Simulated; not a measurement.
CH3N, SMILES `[CH]N` (lower singlet) (charge 0, multiplicity 1). This singlet lies 1.52 eV below the relaxed triplet at the level frozen-core CCSD(T)/cc-pVTZ.

Cartesian coordinates (Å):
```xyz
5

C      0.7996    -0.5313     0.0425
N     -0.4105    -0.0530    -0.0019
H      1.4808     0.3412    -0.0026
H     -0.6713     0.9297    -0.0652
H     -1.1986    -0.6866     0.0271
```
Charge 0, spin multiplicity 1.

Task: Give the natural occupations of the active orbitals, the CASSCF energy and the corrected energy for frozen-core SC-NEVPT2@CASSCF(2e,2o)/cc-pVTZ // PBE0-D3(BJ)/def2-TZVP.

Result: 
| Quantity | Result |
|---|---|
| natural occupations | 1.97, 0.03 |
| CASSCF energy | -94.0365 Ha |
| corrected energy | -94.3784 Ha |
